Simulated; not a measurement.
Results of a calculation; reference values are marked as such.
Db5+, 100 electrons, occupied as [Rn] 5f14.

Code: a radial shooting solver on a logarithmic mesh with Libxc functionals. Model: Dirac Kohn-Sham, PBE, spin-unpolarised, spherical densities, finite nucleus; Fermi nuclear charge, rms radius 5.96 fm (estimated from 0.836 A^(1/3) + 0.57 fm).

Energy parts (hartree):
| part | energy |
|---|---|
| total | -39714.6165 |
| kinetic | 53117.5991 |
| electron-nucleus | -106494.0279 |
| Hartree | 14277.4172 |
| exchange-correlation | -615.6048 |

Orbitals (lengths in bohr, moments of r in powers of bohr):
[
 {"orbital": "1s1/2", "occ.": "2", "eigenvalue (hartree)": "-5921.375", "<1/r>": "159.1", "small-component weight": "1.75e-01"},
 {"orbital": "2s1/2", "occ.": "2", "eigenvalue (hartree)": "-1168.234", "<1/r>": "41.68", "small-component weight": "4.24e-02"},
 {"orbital": "2p1/2", "occ.": "2", "eigenvalue (hartree)": "-1134.407", "<1/r>": "41.91", "small-component weight": "4.28e-02"},
 {"orbital": "2p3/2", "occ.": "4", "eigenvalue (hartree)": "-856.1599", "<1/r>": "26.61", "small-component weight": "3.38e-02"},
 {"orbital": "3s1/2", "occ.": "2", "eigenvalue (hartree)": "-308.3556", "<1/r>": "14.85", "small-component weight": "1.48e-02"},
 {"orbital": "3p1/2", "occ.": "2", "eigenvalue (hartree)": "-292.2397", "<1/r>": "14.82", "small-component weight": "1.49e-02"},
 {"orbital": "3p3/2", "occ.": "4", "eigenvalue (hartree)": "-225.9663", "<1/r>": "10.75", "small-component weight": "1.22e-02"},
 {"orbital": "3d3/2", "occ.": "4", "eigenvalue (hartree)": "-200.6996", "<1/r>": "10.65", "small-component weight": "1.21e-02"},
 {"orbital": "3d5/2", "occ.": "6", "eigenvalue (hartree)": "-188.5014", "<1/r>": "9.961", "small-component weight": "1.15e-02"},
 {"orbital": "4s1/2", "occ.": "2", "eigenvalue (hartree)": "-85.94131", "<1/r>": "6.357", "small-component weight": "5.65e-03"},
 {"orbital": "4p1/2", "occ.": "2", "eigenvalue (hartree)": "-78.26072", "<1/r>": "6.262", "small-component weight": "5.57e-03"},
 {"orbital": "4p3/2", "occ.": "4", "eigenvalue (hartree)": "-59.88152", "<1/r>": "4.873", "small-component weight": "4.54e-03"},
 {"orbital": "4d3/2", "occ.": "4", "eigenvalue (hartree)": "-47.84145", "<1/r>": "4.703", "small-component weight": "4.32e-03"},
 {"orbital": "4d5/2", "occ.": "6", "eigenvalue (hartree)": "-44.68429", "<1/r>": "4.459", "small-component weight": "4.09e-03"},
 {"orbital": "4f5/2", "occ.": "6", "eigenvalue (hartree)": "-28.82748", "<1/r>": "4.233", "small-component weight": "3.74e-03"},
 {"orbital": "4f7/2", "occ.": "8", "eigenvalue (hartree)": "-27.92590", "<1/r>": "4.142", "small-component weight": "3.65e-03"},
 {"orbital": "5s1/2", "occ.": "2", "eigenvalue (hartree)": "-22.06265", "<1/r>": "2.910", "small-component weight": "2.04e-03"},
 {"orbital": "5p1/2", "occ.": "2", "eigenvalue (hartree)": "-18.77581", "<1/r>": "2.802", "small-component weight": "1.93e-03"},
 {"orbital": "5p3/2", "occ.": "4", "eigenvalue (hartree)": "-13.81044", "<1/r>": "2.263", "small-component weight": "1.53e-03"},
 {"orbital": "5d3/2", "occ.": "4", "eigenvalue (hartree)": "-9.01262", "<1/r>": "2.048", "small-component weight": "1.29e-03"},
 {"orbital": "5d5/2", "occ.": "6", "eigenvalue (hartree)": "-8.28920", "<1/r>": "1.947", "small-component weight": "1.21e-03"},
 {"orbital": "5f5/2", "occ.": "6", "eigenvalue (hartree)": "-2.86827", "<1/r>": "1.495", "small-component weight": "7.54e-04"},
 {"orbital": "5f7/2", "occ.": "8", "eigenvalue (hartree)": "-2.74415", "<1/r>": "1.454", "small-component weight": "7.20e-04"},
 {"orbital": "6s1/2", "occ.": "2", "eigenvalue (hartree)": "-5.00245", "<1/r>": "1.236", "small-component weight": "5.29e-04"},
 {"orbital": "6p1/2", "occ.": "2", "eigenvalue (hartree)": "-3.94493", "<1/r>": "1.122", "small-component weight": "4.45e-04"},
 {"orbital": "6p3/2", "occ.": "4", "eigenvalue (hartree)": "-3.06801", "<1/r>": "0.9047", "small-component weight": "3.14e-04"},
 {"orbital": "6d3/2", "occ.": "0", "eigenvalue (hartree)": "-1.86546", "<1/r>": "0.6920", "small-component weight": "1.86e-04"},
 {"orbital": "6d5/2", "occ.": "0", "eigenvalue (hartree)": "-1.78735", "<1/r>": "0.6605", "small-component weight": "1.71e-04"},
 {"orbital": "7s1/2", "occ.": "0", "eigenvalue (hartree)": "-1.74745", "<1/r>": "0.5374", "small-component weight": "1.26e-04"}
]

The highest occupied level is 5f7/2 at -74.672 eV. For comparison, the ionisation energy in NIST's Atomic Spectra Database is 86 eV (theoretical). In exact Kohn-Sham theory the highest level is minus the ionisation energy, but local and semilocal functionals leave it too shallow, through self-interaction and a potential that decays too fast; potentials with the right tail come closer. The electron density at the nucleus is 1.878e+07 e/bohr^3. The density falls to 0.001 e/bohr^3 at r = 2.93 bohr. Summed over all electrons, <r^2> = 39.64 bohr^2, which gives a Langevin (diamagnetic) susceptibility term of -31.4 x 10^-6 cm^3/mol.

Cost: the calculation behind this took 0.16 s of wall time on one thread (processor not recorded).
